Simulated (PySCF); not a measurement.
**Relativistic effects on the NMR shieldings of `C=[CH][GeH3]`, C2H6Ge**

Geometry:
| atom | x (Å) | y (Å) | z (Å) |
| --- | --- | --- | --- |
| C1 | 1.545 | 0.004 | -0.350 |
| C2 | 0.565 | 0.039 | 0.557 |
| Ge3 | -1.318 | -0.018 | 0.095 |
| H4 | 1.341 | -0.060 | -1.425 |
| H5 | 2.601 | 0.037 | -0.061 |
| H6 | 0.833 | 0.098 | 1.620 |
| H7 | -2.016 | -1.178 | 0.832 |
| H8 | -1.446 | -0.222 | -1.426 |
| H9 | -2.021 | 1.294 | 0.495 |

Calculated values (PySCF integrals, density fitting): GIAO shieldings, PBE0/pcJ-1 (dyall-v2z on Ge), no solvent, Gaussian nuclear model, structure from PBE0-D3(BJ)/def2-SVP.

Equivalent atoms are averaged.

Isotropic shieldings, Schrödinger Hamiltonian:
| atoms | σ (ppm) |
| --- | --- |
| Ge3 | 1566 |
| C1 | 39.5 |
| C2 | 42.4 |
| H4 | 25.12 |
| H5 | 25.00 |
| H6 | 24.86 |
| H7/H8/H9 | 27.11 |

**Question.** Give the shieldings of the two-component calculation and the changes.

**Answer.** 
```
   atoms  place against the nearest atom past Zn  scalar change  spin change  σ, full (ppm)
     Ge3                                  itself             +1         +191           1758
      C1                            2 bonds away           +0.8         +0.8           41.1
      C2                                  bonded           -1.4         +2.4           43.4
      H4                            3 bonds away          +0.02        -0.04          25.10
      H5                            3 bonds away          +0.01        -0.04          24.96
      H6                            2 bonds away          -0.05        -0.13          24.68
H7/H8/H9                                  bonded          -0.16        +0.09          27.03
```

Scalar change: spin-free X2C less non-relativistic. Spin change: spin–orbit X2C less spin-free X2C; at a heavy nucleus it also holds the spin-dependent field terms, which shield all compounds of the element alike (a few ppm at F already). Among H and C the largest spin change is at C2 (bonded): shielded by 2.4 ppm, so its chemical shift falls against a spin-free estimate.

**Question.** How much does spin–orbit coupling lower the total energy, and what happens to the HOMO–LUMO gap?

**Answer.** With screened-nuclear spin–orbit coupling the energy falls by 1.2 eV, nearly all of it in the cores of the heavy atoms; the gap stays at 7.63 eV.

Timing: 3 timed runs behind this (PBE0/pcJ-1 Ge:dyall-v2z NMR shielding; inputs of 9 atoms) took 17 to 58 s of wall time each, on one thread of Arm Neoverse V1. The hosts were shared, so the times are rough.
